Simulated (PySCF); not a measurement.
CH5F2NSi2, SMILES F[SiH2]/C=N/[SiH2]F. Atoms are numbered in the order given.

```xyz
11

F     -3.2241     0.7713    -0.2683
Si    -2.0895     0.0130     0.6281
C     -0.3890     0.1973    -0.1934
N      0.5694    -0.3756     0.4277
Si     2.2681    -0.4773     0.0671
F      2.6648     0.3097    -1.3084
H     -2.0519     0.6401     1.9705
H     -2.4363    -1.4255     0.7107
H     -0.2347     0.7605    -1.1410
H      3.0008     0.1501     1.1882
H      2.6032    -1.9077    -0.1038
```
Charge 0, spin multiplicity 1.

Geometry: TPSSh-D3(BJ)/def2-SVP. The structure was generated by enumeration; whether it is a known compound was not checked. One conformer was computed; it need not be the lowest.

The numbers are results of PBE0/def2-TZVP run with PySCF, not measurements.

ESP charges are fitted to the potential on shells at 1.4 to 2.0 van der Waals radii. Atomic charges (e):

```tsv
atom	meta-Löwdin	Löwdin	Mulliken	IAO	ESP fit
F1	-0.51	-0.03	-0.34	-0.55	-0.26
Si2	0.93	0.25	0.54	1.10	0.34
C3	-0.16	-0.32	-0.15	-0.22	0.29
N4	-0.46	-0.01	-0.29	-0.54	-0.57
Si5	1.02	0.15	0.54	1.19	0.62
F6	-0.52	-0.03	-0.34	-0.55	-0.28
H7	-0.10	-0.03	-0.02	-0.13	-0.03
H8	-0.10	-0.03	-0.02	-0.13	-0.03
H9	0.10	0.12	0.13	0.13	0.06
H10	-0.11	-0.04	-0.03	-0.14	-0.07
H11	-0.11	-0.04	-0.03	-0.14	-0.07
```

Computed Mayer and Wiberg (Löwdin basis) orders of the bonds:
| bond | Mayer | Wiberg |
|---|---|---|
| F1–Si2 | 1.07 | 1.68 |
| Si2–C3 | 0.94 | 1.10 |
| C3–N4 | 1.78 | 2.32 |
| N4–Si5 | 1.15 | 1.37 |
| Si5–F6 | 1.06 | 1.68 |
| Si2–H7 | 0.94 | 0.93 |
| Si2–H8 | 0.94 | 0.93 |
| C3–H9 | 0.91 | 0.87 |
| Si5–H10 | 0.94 | 0.94 |
| Si5–H11 | 0.94 | 0.94 |
